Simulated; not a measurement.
The americium ion Am70+, configuration [Ar] 3d7. Method: scalar-relativistic Kohn-Sham, exchange-only LDA, spin-polarised, spherical densities, point nucleus; open shells are filled with parallel spins first (spin-orbit coupling, left out, can overturn this in heavy ions); computed with a radial shooting solver on a logarithmic mesh with Libxc functionals.

Radial electron density D(r) = 4 pi r^2 rho(r):

```
   r/bohr * D(r) (the largest magnitude, 179, reaches the edge; | marks zero)
 0.001198 |         *
 0.001511 |            *
 0.001905 |                *
 0.002422 |                     *
 0.003055 |                          *
 0.003852 |                               *
 0.004858 |                                    *
 0.006127 |                                        *
 0.007788 |                                         *
 0.009822 |                                        *
  0.01239 |                                      *
  0.01562 |                                    *
   0.0197 |                                     *
  0.02484 |                                          *
  0.03158 |                                                  *
  0.03983 |                                                      *
  0.05023 |                                                 *
  0.06335 |                                       *
  0.07989 |                                   *
   0.1007 |                                      *
   0.1281 |                                       *
   0.1615 |                           *
   0.2037 |           *
   0.2569 |  *
    0.324 *
   0.4086 *
   0.5194 *
```

D(r) has 3 maxima, at r = 0.00798, 0.0395, 0.116 bohr, and minima at 0.0168, 0.0793 bohr, inside which lie 1.86, 11.02 electrons.

Time and hardware: the calculation behind this took 0.16 s of wall time on one thread (processor not recorded).
